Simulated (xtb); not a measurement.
The xtb input:
```
$ xtb mol.xyz --gfn 0 --gbsa acetonitrile --json

# file mol.xyz
4

Sb     0.00179571    -0.00268353     0.40263206
F     -1.26106459    -0.92708194    -0.76113086
F     -0.18179938     1.56028347    -0.74936608
F      1.43268829    -0.61799484    -0.77108473
```

Q: What is the computed total energy (GFN0-xTB with GBSA(acetonitrile) (xtb))?

A: -14.2802 Eh. The run reports a solvation free energy of exactly zero, so this total can't be taken to show an effect of the solvent.

Q: Give the HOMO-LUMO gap at the level GFN0-xTB with GBSA(acetonitrile).

A: 4.46 eV

Q: Predict the partial charges in atom order from GFN0-xTB with GBSA(acetonitrile).

A: Sb1 0.69, F2 -0.23, F3 -0.23, F4 -0.23
